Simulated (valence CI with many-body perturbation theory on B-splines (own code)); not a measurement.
## Np⁴⁺: M1 decay

Calculated by configuration interaction combined with many-body perturbation theory (CI+MBPT): three valence electrons over a frozen Dirac-Fock core [Rn], a basis of 8 s, 8 p, 9 d, 9 f, 6 g, 3 h, 2 i functions for each j, with the one-electron correlation potential Σ1 (screened to all orders), the two-electron term Σ2, the three-electron term Σ3, Breit, model QED; the open f shell's mean field enters the energy denominators; selected single and double excitations, second order for the rest, scaled by the run's own slope (own B-spline code, finite nucleus).

With an open or low-lying f shell, different configurations can be misplaced against each other by up to about 5,000 cm⁻¹. No measured levels were compared; by estimate terms of the open shell hold to a few per cent of their energy, and close levels can change places. Core correlation moves these levels by up to 41000 cm⁻¹, and in measured spectra 5 to 20 % of such shifts remained as error; rates that hang on mixing are uncertain with them.

Lines 1 to 50 of 120 in falling wavelength, among levels below 11.243 eV, chosen from the decays that carry over 1 % of a level's rate. Wavelengths and rates use the calculated energies, so an error of 2000 cm⁻¹ moves a line at 5249 nm by 100 % and its rate by three times that or more. Weak lines are less certain than strong ones. Lines between different terms over intervals too small for the method are left out, as are lines whose strength nearly cancels. Intervals below about 2000 cm⁻¹, as at the head of this list, are uncertain by tens of per cent.

Names give the largest LS component (configuration and term), which can be under half, so a name can repeat, a term be missing and a line seem to break the LS rules; names also repeat where a configuration has a term twice. Letters in brackets count levels of one name in rising energy.

```csv
λ vac (nm),Upper,Lower,Type,A (s⁻¹),Branch %
5249,5f³ ⁴S°_3/2,5f³ ⁴F°_5/2,M1,4.09e-02,1.8
4721,5f³ ⁴G°_5/2,5f³ ⁴F°_5/2,M1,5.40e-02,3.9
4709,5f³ ⁴F°_7/2,5f³ ⁴F°_5/2,M1,1.31e-01,10.8
4424,5f³ ⁴D°_3/2,5f³ ⁴D°_5/2,M1,2.67e-01,3.1
3738,5f³ ⁴F°_7/2,5f³ ²H°_9/2 [a],M1,2.18e-01,18.0
3655,5f³ ⁴D°_5/2,5f³ ²D°_3/2 [a],M1,1.08e-01,1.6
3508,5f³ ⁴G°_7/2,5f³ ⁴F°_7/2,M1,1.01e-01,2.5
3501,5f³ ⁴G°_7/2,5f³ ⁴G°_5/2,M1,3.47e-01,8.6
3475,5f³ ²I°_11/2,5f³ ²H°_11/2 [b],M1,2.40e-01,2.4
3031,5f³ ²H°_11/2 [b],5f³ ⁴G°_9/2,M1,4.31e-01,9.6
2950,5f³ ⁴D°_1/2,5f³ ⁴D°_3/2,M1,1.12e+00,16.6
2745,5f³ ²L°_15/2 [a],5f³ ²K°_13/2,M1,3.64e-01,2.9
2611,5f³ ⁴D°_3/2,5f³ ²P°_1/2,M1,2.10e-01,2.5
2601,5f³ ²I°_13/2,5f³ ²I°_11/2,M1,3.57e-01,4.9
2456,5f³ ⁴F°_5/2,5f³ ⁴F°_3/2,M1,1.65e+00,99.8
2409,5f³ ⁴D°_7/2,5f³ ²D°_5/2 [a],M1,1.03e-01,1.7
2248,5f³ ⁴I°_15/2,5f³ ⁴I°_13/2,M1,2.48e+00,100.0
2236,5f³ ⁴F°_9/2,5f³ ⁴F°_7/2,M1,9.00e-01,10.1
2119,5f³ ²D°_5/2 [a],5f³ ²G°_7/2 [a],M1,1.38e-01,1.0
2010,5f³ ⁴G°_7/2,5f³ ⁴F°_5/2,M1,2.64e+00,65.6
1965,5f³ ⁴G°_9/2,5f³ ⁴G°_7/2,M1,3.55e+00,32.1
1950,5f³ ⁴I°_13/2,5f³ ⁴I°_11/2,M1,5.82e+00,100.0
1810,5f³ ⁴G°_7/2,5f³ ²H°_9/2 [a],M1,2.54e-01,6.3
1749,5f³ ²H°_11/2 [b],5f³ ²H°_11/2 [a],M1,1.97e-01,4.4
1731,5f³ ²D°_5/2 [a],5f³ ²D°_3/2 [a],M1,1.52e+00,11.5
1675,5f³ ⁴I°_11/2,5f³ ⁴I°_9/2,M1,7.98e+00,100.0
1673,5f³ ⁴S°_3/2,5f³ ⁴F°_3/2,M1,2.30e+00,98.2
1619,5f³ ²I°_11/2,5f³ ⁴G°_9/2,M1,2.42e+00,24.2
1615,5f³ ⁴G°_5/2,5f³ ⁴F°_3/2,M1,1.30e+00,93.9
1607,5f³ ²G°_9/2 [a],5f³ ²G°_7/2 [a],M1,2.02e+00,11.9
1567,5f³ ⁴D°_5/2,5f³ ⁴G°_7/2,M1,5.01e-01,7.6
1490,5f³ ²H°_9/2 [a],5f³ ⁴I°_11/2,M1,1.13e+00,11.4
1489,5f³ ²D°_3/2 [a],5f³ ⁴S°_3/2,M1,5.20e+00,47.1
1488,5f³ ²I°_13/2,5f³ ²H°_11/2 [b],M1,5.24e-01,7.2
1430,5f³ ²H°_9/2 [b],5f³ ²H°_11/2 [b],M1,7.16e-01,4.2
1422,5f³ ²D°_3/2 [b],5f³ ⁴D°_5/2,M1,8.26e-01,3.6
1399,5f³ ⁴F°_9/2,5f³ ²H°_9/2 [a],M1,4.94e+00,55.4
1390,5f³ ⁴D°_7/2,5f³ ⁴D°_5/2,M1,4.88e+00,79.3
1385,5f³ ⁴D°_1/2,5f³ ²P°_1/2,M1,8.45e-01,12.5
1324,5f³ ²G°_7/2 [a],5f³ ⁴F°_7/2,M1,3.26e+00,26.4
1323,5f³ ²G°_7/2 [a],5f³ ⁴G°_5/2,M1,6.42e+00,51.9
1269,5f³ ²P°_1/2,5f³ ⁴S°_3/2,M1,2.14e+00,29.7
1259,5f³ ⁴G°_9/2,5f³ ⁴F°_7/2,M1,1.34e+00,12.1
1248,5f³ ²I°_11/2,5f³ ²K°_13/2,M1,2.01e-01,2.0
1220,5f³ ²H°_11/2 [a],5f³ ²H°_9/2 [a],M1,4.35e+00,47.5
1217,5f³ ²I°_13/2,5f³ ²L°_15/2 [a],M1,1.28e-01,1.8
1211,5f³ ²G°_9/2 [a],5f³ ²H°_11/2 [a],M1,9.26e-01,5.5
1193,5f³ ⁴D°_1/2,5f³ ²D°_3/2 [a],M1,3.06e+00,45.1
1179,5f³ ⁴D°_7/2,5f³ ⁴G°_9/2,M1,1.79e-01,2.9
1178,5f³ ²L°_15/2 [b],5f³ ²L°_15/2 [a],M1,5.34e+00,27.8
```

Run time: the run behind this took 5.2 min of wall time on one thread of Intel Xeon at 2.3 GHz. The host was shared with other jobs.
